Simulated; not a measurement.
Reactions of FHMgO, SMILES `[OH][Mg][F]`.

Isolated molecules relaxed with PBE0-D4/def2-TZVP; ΔE leaves out vibrations. CBS: MP2 limit from def2 TZ/QZ plus the TZ coupled-cluster correction, frozen cores. This one scheme is used for every species. Elements past krypton have def2 core potentials. For Br, Ge, Mg, Sn outer-core shells are correlated without core-valence functions, which leaves a few kJ/mol of doubt a bond. Scalar relativity is left out up to krypton. Each species was taken in one conformer, which may not be the lowest.

```
                                                                     reaction  CCSD/CBS(def2) (kJ/mol)
              `[OH][Mg][F]` + `[SiH3]O[Si]S` → `[OH][Mg][O][SiH3]` + `F[Si]S`                       -1
  `[OH][Mg][F]` + `C[CH](C)[AlH][NH2]` → `C[CH](C)[Mg][F]` + `[NH2][AlH][OH]`                       -2
                      `[OH][Mg][F]` + dimethylamine → `C[N](C)[Mg][OH]` + H–F                      136
                                 `[OH][Mg][F]` + CH₃OH → `C[O][Mg][OH]` + H–F                       59
 `[OH][Mg][F]` + `O[SiH2]C#[C][GeH3]` → `[F][MgH]` + `O[SiH2]C#[C][GeH2][OH]`                       95
                             `[OH][Mg][F]` + `NCBO` → `[OH][Mg][OH]` + `NCBF`                       67
`[OH][Mg][F]` + `[NH2][SnH]([F])[Cl]` → `[F][Mg][Cl]` + `[NH2][SnH]([OH])[F]`                      -15
                    `[OH][Mg][F]` + `NB(Cl)Br` → `[NH2][Mg][OH]` + `FB(Cl)Br`                      120
  `[OH][Mg][F]` + `[OH][GeH]([OH])[F]` → `[F][Mg][F]` + `[OH][GeH]([OH])[OH]`                      -26
                    `[OH][Mg][F]` + `ClC1C=CC1` → `[OH][Mg][Cl]` + `FC1C=CC1`                       -5
```

**Question.** Give the CCSD(T)/CBS values in the same order. (An estimate is asked.)

**Answer.** Computed: 0, -3, 132, 59, 93, 69, -15, 120, -27, -1 kJ/mol.

Largest T1 diagnostic: 0.015, for `F[Si]S`.

Wall times of runs on species here (2 to 15 atoms): PBE0-D4/def2-TZVP relaxation (30 runs), 0.76 s to 2.5 min each on 2 to 4 threads, plus one NVIDIA H100 GPU for 2 of the runs; PBE0-D4/def2-TZVP vibrational analysis (28 runs), 1.2 s to 11 min each on 2 to 4 threads, plus one NVIDIA H100 GPU for one of the runs. They ran on various AMD EPYC, Arm Neoverse and Intel Xeon processors (where recorded). Some hosts and some GPUs were shared with other jobs. The program was a development build.
